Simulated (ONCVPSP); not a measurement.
**What one change does to a pseudopotential (Cm (Z = 96), ONCV)**

```
Element                 : curium (Cm)
Generator               : ONCVPSP 4.0.1
Type                    : optimised norm-conserving Vanderbilt (ONCV)
Functional              : PBE
Relativity              : scalar-relativistic
Frozen core             : [Xe] 4f14 5d10
Valence charge          : 18
Reference configuration : 5f7 6s2 6p6 6d1 7s2
Partial waves           : 6s+7s: rc 2.45 bohr, ncon 4, nbas 7, qcut 5.5 1/bohr, 2 projectors; 6p: rc 1.65 bohr, ncon 4, nbas 9, qcut 4.8 1/bohr, 2 projectors, debl 3.5 Ha; 6d: rc 3.15 bohr, ncon 3, nbas 7, qcut 5.1 1/bohr, 2 projectors, debl 3.3 Ha; 5f: rc 1.80 bohr, ncon 5, nbas 10, qcut 11.1 1/bohr, 2 projectors, debl 3.4 Ha
Local potential         : polynomial inside 1.15 bohr (lpopt 5, dvloc0 2 Ha)
Core correction         : Teter function fitted to the true core (icmod 2), fcfact 0.4
```

Change: f: rc 1.54.

Cutoffs: the cutoffs (Ha) at which the residual kinetic energy of the hardest occupied pseudo-wave falls to 1 and 0.1 mHa per electron; they do not see the model core or the augmentation charge, which bear on the density cutoff. Errors are all-electron minus pseudo energies relative to the spin-unpolarised reference configuration.

Q: How do hardness, ghosts and transferability respond?

A: The potential gets neither clearly harder nor softer (45 Ha and 96 Ha → 51 Ha and 96 Ha); both files keep a bound ghost (s); of the 3 tests that both files solve, the error grows in 0 and shrinks in 1 by more than 15 % and 0.3 meV (median size 14.9 → 10.3 meV).

```tsv
quantity	base	changed
cutoff, loose	45 Ha	51 Ha
cutoff, tight	96 Ha	96 Ha
loose cutoff by channel	s 9.2 Ha, p 41 Ha, d 5.9 Ha, f 45 Ha	s 9.2 Ha, p 41 Ha, d 5.9 Ha, f 51 Ha
bound ghosts	s	s
GHOST(+) flags under 300 eV	p at 61.8 eV, d at 120.1 eV	p at 61.8 eV, d at 120.1 eV
tests with a reliable result	3 of 4	3 of 4
error for 5f7 6s2 6p6 6d1 7s1, meV [ΔE 7.14 eV]	-5.0	-4.9
error for 5f7 6s2 6p6 6d1 7s0, meV [ΔE 19.97 eV]	-15	-14
error for 5f6 6s2 6p6 6d2 7s2, meV [ΔE 6.30 eV]	+41	+10
s: phases at 2.49 bohr within 0.05 rad from the reference energy up to (Ha; the scan ends near 5)	3.8	3.8
p: phases at 1.68 bohr within 0.05 rad from the reference energy up to (Ha; the scan ends near 5)	to the end of the scan	to the end of the scan
d: phases at 3.20 bohr within 0.05 rad from the reference energy up to (Ha; the scan ends near 5)	1.0	1.0
rms error of d²Exc/dni dnj with the model core, mHa	1.42	1.34
```

 A true bound ghost makes a file unfit for plane-wave use even where its test errors are small: the radial tests pick states by their node count and pass the ghost by.

Cost: of two timed runs behind this, the shorter took 8.2 s of wall time and the longer 8.5 s, on one thread (processor not recorded).
